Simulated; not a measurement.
Input file for Ru(Cp)2 (C10H10Ru), SMILES [Ru+2].c1cc[cH-]c1.c1cc[cH-]c1 (of its parts, which are bonded in the computed structure), neutral, multiplicity 1, B3LYP-D3(BJ)/def2-SVP.

Input:
```yaml
crystal:
  periodic: [false, false, false]
  atoms:
    - {symbol: Ru, position_ang: [-0.00000000, -0.00000000, -0.00000000]}
    - {symbol: C, position_ang: [-1.09852360, -0.50803817, -1.86217529]}
    - {symbol: C, position_ang: [0.14371056, -1.20175046, -1.86217529]}
    - {symbol: C, position_ang: [1.18734161, -0.23468446, -1.86217529]}
    - {symbol: C, position_ang: [0.59010692, 1.05670749, -1.86217529]}
    - {symbol: C, position_ang: [-0.82263548, 0.88776560, -1.86217529]}
    - {symbol: H, position_ang: [-2.07381935, -0.95892066, -1.99174828]}
    - {symbol: H, position_ang: [0.27114232, -2.26864219, -1.99174828]}
    - {symbol: H, position_ang: [2.24139452, -0.44317732, -1.99174828]}
    - {symbol: H, position_ang: [1.11411568, 1.99474354, -1.99174828]}
    - {symbol: H, position_ang: [-1.55283317, 1.67599663, -1.99174828]}
    - {symbol: C, position_ang: [-1.09852361, 0.50803817, 1.86217529]}
    - {symbol: C, position_ang: [0.14371056, 1.20175046, 1.86217529]}
    - {symbol: C, position_ang: [1.18734161, 0.23468446, 1.86217529]}
    - {symbol: C, position_ang: [0.59010692, -1.05670749, 1.86217529]}
    - {symbol: C, position_ang: [-0.82263548, -0.88776560, 1.86217529]}
    - {symbol: H, position_ang: [-2.07381935, 0.95892067, 1.99174827]}
    - {symbol: H, position_ang: [0.27114233, 2.26864219, 1.99174828]}
    - {symbol: H, position_ang: [2.24139452, 0.44317731, 1.99174827]}
    - {symbol: H, position_ang: [1.11411567, -1.99474354, 1.99174828]}
    - {symbol: H, position_ang: [-1.55283317, -1.67599662, 1.99174827]}
basis:
  gaussian:
    orbitals: def2-SVP
hamiltonian:
  xc: b3lyp
  dispersion: d3bj
relax: {f_tol: 0.002, max_steps: 200}
```

Log of the run:

```
WARN dft: RAYON_NUM_THREADS=2 ignored (pool sized by the plan → 2); use --threads N
Functional definition: B3LYP
integrals: 0.47 GiB planned
2572 factors; integrals over basis functions are off by at most 3.5e-4 eV
mean field: 1.89 GiB planned
mean field evaluation 1: about -13094.8624 eV, gradient 7.2e1 eV
mean field evaluation 2: about -13080.0389 eV, gradient 1.1e2 eV
mean field evaluation 4: about -13108.8770 eV, gradient 1.0e1 eV
mean field evaluation 8: about -13109.2083 eV, gradient 1.4e-1 eV
mean field evaluation 16: about -13109.2084 eV, gradient 3.8e-5 eV
mean field -13109.20837729 eV, -481.7545221247 hartree, gradient 3.8e-5 eV, S^2 0.000000; 0 other end points of the search recorded, 0 dependent functions left out
the calculation of the forces begins
reference -13109.20871871 eV, -481.7545346719 hartree; 43, 43 occupied and 178, 178 virtual orbitals, 2572 factors
relax step   1: F+E_penalty+E_count = -13110.41357941 eV  Δ(F+E_penalty+E_count) = +0.000e0 eV  max|allowed force component| = 2.683e-1 eV/Å  Δτ_max = 0.0000 Å  (32 SCF iters, accepted)
these checks for a lower state are left out or cut short: starts, cluster_reference, orbital_swaps, neighbouring_geometries, increment
integrals: 0.48 GiB planned
2572 factors; integrals over basis functions are off by at most 3.8e-4 eV
mean field: 1.90 GiB planned
mean field -13109.37296346 eV, -481.7605705550 hartree, gradient 1.2e-5 eV, S^2 0.000000; 0 other end points of the search recorded, 0 dependent functions left out
the calculation of the forces begins
reference -13109.37330350 eV, -481.7605830512 hartree; 43, 43 occupied and 178, 178 virtual orbitals, 2572 factors
relax step   2: F+E_penalty+E_count = -13110.59611289 eV  Δ(F+E_penalty+E_count) = -1.825e-1 eV  max|allowed force component| = 4.239e-1 eV/Å  Δτ_max = 0.1633 Å  (35 SCF iters, accepted)
these checks for a lower state are left out or cut short: starts, cluster_reference, orbital_swaps, neighbouring_geometries, increment
integrals: 0.48 GiB planned
2572 factors; integrals over basis functions are off by at most 3.7e-4 eV
mean field: 1.90 GiB planned
mean field evaluation 32: about -13109.3908 eV, gradient 1.3e-5 eV
mean field -13109.39083771 eV, -481.7612274215 hartree, gradient 1.3e-5 eV, S^2 0.000000; 0 other end points of the search recorded, 0 dependent functions left out
the calculation of the forces begins
reference -13109.39117772 eV, -481.7612399166 hartree; 43, 43 occupied and 178, 178 virtual orbitals, 2572 factors
relax step   3: F+E_penalty+E_count = -13110.61410780 eV  Δ(F+E_penalty+E_count) = -1.799e-2 eV  max|allowed force component| = 8.307e-2 eV/Å  Δτ_max = 0.0176 Å  (36 SCF iters, accepted)
these checks for a lower state are left out or cut short: starts, cluster_reference, orbital_swaps, neighbouring_geometries, increment
integrals: 0.48 GiB planned
2572 factors; integrals over basis functions are off by at most 3.7e-4 eV
mean field: 1.90 GiB planned
mean field -13109.39049739 eV, -481.7612149151 hartree, gradient 1.6e-5 eV, S^2 0.000000; 0 other end points of the search recorded, 0 dependent functions left out
the calculation of the forces begins
reference -13109.39083735 eV, -481.7612274082 hartree; 43, 43 occupied and 178, 178 virtual orbitals, 2572 factors
relax step   4: F+E_penalty+E_count = -13110.61494460 eV  Δ(F+E_penalty+E_count) = -8.368e-4 eV  max|allowed force component| = 5.791e-3 eV/Å  Δτ_max = 0.0077 Å  (29 SCF iters, accepted)
these checks for a lower state are left out or cut short: starts, cluster_reference, orbital_swaps, neighbouring_geometries, increment
integrals: 0.48 GiB planned
2572 factors; integrals over basis functions are off by at most 3.6e-4 eV
mean field: 1.90 GiB planned
mean field -13109.39067384 eV, -481.7612213996 hartree, gradient 1.2e-5 eV, S^2 0.000000; 0 other end points of the search recorded, 0 dependent functions left out
the calculation of the forces begins
reference -13109.39101383 eV, -481.7612338940 hartree; 43, 43 occupied and 178, 178 virtual orbitals, 2572 factors
relax step   5: F+E_penalty+E_count = -13110.61538553 eV  Δ(F+E_penalty+E_count) = -4.409e-4 eV  max|allowed force component| = 2.016e-2 eV/Å  Δτ_max = 0.0120 Å  (37 SCF iters, accepted)
these checks for a lower state are left out or cut short: starts, cluster_reference, orbital_swaps, neighbouring_geometries, increment
integrals: 0.48 GiB planned
2572 factors; integrals over basis functions are off by at most 3.6e-4 eV
[...]
mean field: 1.91 GiB planned
mean field -13109.39662344 eV, -481.7614400431 hartree, gradient 1.1e-5 eV, S^2 0.000000; 0 other end points of the search recorded, 0 dependent functions left out
the calculation of the forces begins
reference -13109.39696368 eV, -481.7614525467 hartree; 43, 43 occupied and 178, 178 virtual orbitals, 2572 factors
relax step  10: F+E_penalty+E_count = -13110.62133092 eV  Δ(F+E_penalty+E_count) = -2.818e-3 eV  max|allowed force component| = 4.464e-2 eV/Å  Δτ_max = 0.0301 Å  (35 SCF iters, accepted)
these checks for a lower state are left out or cut short: starts, cluster_reference, orbital_swaps, neighbouring_geometries, increment
integrals: 0.48 GiB planned
2572 factors; integrals over basis functions are off by at most 3.6e-4 eV
mean field: 1.91 GiB planned
mean field -13109.39956303 eV, -481.7615480710 hartree, gradient 1.5e-5 eV, S^2 0.000000; 0 other end points of the search recorded, 0 dependent functions left out
the calculation of the forces begins
reference -13109.39990296 eV, -481.7615605635 hartree; 43, 43 occupied and 178, 178 virtual orbitals, 2572 factors
relax step  11: F+E_penalty+E_count = -13110.62445736 eV  Δ(F+E_penalty+E_count) = -3.126e-3 eV  max|allowed force component| = 7.560e-2 eV/Å  Δτ_max = 0.0741 Å  (34 SCF iters, accepted)
these checks for a lower state are left out or cut short: starts, cluster_reference, orbital_swaps, neighbouring_geometries, increment
integrals: 0.48 GiB planned
2572 factors; integrals over basis functions are off by at most 3.7e-4 eV
mean field: 1.91 GiB planned
mean field -13109.40041498 eV, -481.7615793796 hartree, gradient 1.4e-5 eV, S^2 0.000000; 0 other end points of the search recorded, 0 dependent functions left out
the calculation of the forces begins
reference -13109.40075467 eV, -481.7615918630 hartree; 43, 43 occupied and 178, 178 virtual orbitals, 2572 factors
relax step  12: F+E_penalty+E_count = -13110.62449719 eV  Δ(F+E_penalty+E_count) = -3.983e-5 eV  max|allowed force component| = 1.204e-1 eV/Å  Δτ_max = 0.1396 Å  (33 SCF iters, accepted)
these checks for a lower state are left out or cut short: starts, cluster_reference, orbital_swaps, neighbouring_geometries, increment
integrals: 0.48 GiB planned
2572 factors; integrals over basis functions are off by at most 3.7e-4 eV
mean field: 1.91 GiB planned
mean field evaluation 96: about -13109.2415 eV, gradient 2.3e0 eV
mean field -13109.40220216 eV, -481.7616450575 hartree, gradient 1.4e-5 eV, S^2 0.000000; 0 other end points of the search recorded, 0 dependent functions left out
the calculation of the forces begins
reference -13109.40254169 eV, -481.7616575347 hartree; 43, 43 occupied and 178, 178 virtual orbitals, 2572 factors
relax step  13: F+E_penalty+E_count = -13110.62688082 eV  Δ(F+E_penalty+E_count) = -2.384e-3 eV  max|allowed force component| = 3.894e-2 eV/Å  Δτ_max = 0.0302 Å  (35 SCF iters, accepted)
these checks for a lower state are left out or cut short: starts, cluster_reference, orbital_swaps, neighbouring_geometries, increment
integrals: 0.48 GiB planned
2572 factors; integrals over basis functions are off by at most 3.7e-4 eV
mean field: 1.91 GiB planned
mean field -13109.40214092 eV, -481.7616428067 hartree, gradient 1.0e-5 eV, S^2 0.000000; 0 other end points of the search recorded, 0 dependent functions left out
the calculation of the forces begins
reference -13109.40248032 eV, -481.7616552796 hartree; 43, 43 occupied and 178, 178 virtual orbitals, 2572 factors
relax step  14: F+E_penalty+E_count = -13110.62725762 eV  Δ(F+E_penalty+E_count) = -3.768e-4 eV  max|allowed force component| = 1.232e-2 eV/Å  Δτ_max = 0.0174 Å  (35 SCF iters, accepted)
these checks for a lower state are left out or cut short: starts, cluster_reference, orbital_swaps, neighbouring_geometries, increment
integrals: 0.48 GiB planned
2572 factors; integrals over basis functions are off by at most 3.7e-4 eV
mean field: 1.91 GiB planned
mean field -13109.40227303 eV, -481.7616476620 hartree, gradient 1.5e-5 eV, S^2 0.000000; 0 other end points of the search recorded, 0 dependent functions left out
the calculation of the forces begins
reference -13109.40261235 eV, -481.7616601317 hartree; 43, 43 occupied and 178, 178 virtual orbitals, 2572 factors
relax step  15: F+E_penalty+E_count = -13110.62742857 eV  Δ(F+E_penalty+E_count) = -1.710e-4 eV  max|allowed force component| = 2.549e-2 eV/Å  Δτ_max = 0.0349 Å  (34 SCF iters, accepted)
these checks for a lower state are left out or cut short: starts, cluster_reference, orbital_swaps, neighbouring_geometries, increment
integrals: 0.48 GiB planned
2572 factors; integrals over basis functions are off by at most 3.7e-4 eV
mean field: 1.91 GiB planned
mean field -13109.40234604 eV, -481.7616503448 hartree, gradient 1.0e-5 eV, S^2 0.000000; 0 other end points of the search recorded, 0 dependent functions left out
the calculation of the forces begins
reference -13109.40268536 eV, -481.7616628147 hartree; 43, 43 occupied and 178, 178 virtual orbitals, 2572 factors
relax step  16: F+E_penalty+E_count = -13110.62746378 eV  Δ(F+E_penalty+E_count) = -3.521e-5 eV  max|allowed force component| = 1.810e-3 eV/Å  Δτ_max = 0.0119 Å  (36 SCF iters, accepted)
integrals: 0.48 GiB planned
2572 factors; integrals over basis functions are off by at most 3.7e-4 eV
mean field: 1.91 GiB planned
mean field evaluation 128: about -13102.3547 eV, gradient 5.8e1 eV
mean field -13109.40234604 eV, -481.7616503448 hartree, gradient 1.0e-5 eV, S^2 0.000000; 1 other end points of the search recorded, 0 dependent functions left out
the calculation of the forces begins
reference -13109.40268536 eV, -481.7616628147 hartree; 43, 43 occupied and 178, 178 virtual orbitals, 2572 factors
Total energy: -13110.62780311 eV, -481.8066850614 hartree
Atom 0 at    -0.000031    -0.000002    -0.000008 Å, force    -0.000897     0.000045     0.000097 eV/Å
Atom 1 at    -0.986317    -0.713947    -1.830269 Å, force     0.001399     0.001220     0.000052 eV/Å
Atom 2 at     0.376459    -1.157047    -1.830732 Å, force    -0.000498     0.001545    -0.000383 eV/Å
Atom 3 at     1.218990     0.002108    -1.829178 Å, force    -0.001645     0.000032    -0.000474 eV/Å
Atom 4 at     0.376927     1.161607    -1.827738 Å, force    -0.000578    -0.001782    -0.000310 eV/Å
Atom 5 at    -0.986030     0.719051    -1.828421 Å, force     0.001616    -0.001099     0.000138 eV/Å
Atom 6 at    -1.866963    -1.353451    -1.844777 Å, force     0.000719     0.000485    -0.000128 eV/Å
Atom 7 at     0.712562    -2.192191    -1.845703 Å, force    -0.000235     0.000819    -0.000093 eV/Å
Atom 8 at     2.307347     0.001895    -1.842752 Å, force    -0.000726     0.000051    -0.000080 eV/Å
Atom 9 at     0.713453     2.196647    -1.839995 Å, force    -0.000246    -0.000721    -0.000190 eV/Å
Atom 10 at    -1.866413     1.358951    -1.841255 Å, force     0.000644    -0.000497    -0.000178 eV/Å
Atom 11 at    -0.986317     0.713947     1.830259 Å, force     0.001440    -0.001256    -0.000031 eV/Å
Atom 12 at     0.376459     1.157047     1.830722 Å, force    -0.000515    -0.001598     0.000404 eV/Å
Atom 13 at     1.218991    -0.002108     1.829170 Å, force    -0.001687    -0.000037     0.000492 eV/Å
Atom 14 at     0.376927    -1.161607     1.827732 Å, force    -0.000591     0.001810     0.000326 eV/Å
Atom 15 at    -0.986030    -0.719050     1.828414 Å, force     0.001649     0.001118    -0.000120 eV/Å
Atom 16 at    -1.866963     1.353452     1.844785 Å, force     0.000711    -0.000478     0.000085 eV/Å
Atom 17 at     0.712563     2.192191     1.845710 Å, force    -0.000232    -0.000811     0.000048 eV/Å
Atom 18 at     2.307347    -0.001895     1.842761 Å, force    -0.000720    -0.000051     0.000041 eV/Å
Atom 19 at     0.713452    -2.196647     1.840008 Å, force    -0.000243     0.000713     0.000158 eV/Å
Atom 20 at    -1.866413    -1.358950     1.841266 Å, force     0.000636     0.000491     0.000144 eV/Å
Dipole moment:    -0.000000     0.000002     0.000007 e Å
```

The run converged.

Cost: roughly 10 core-minutes.
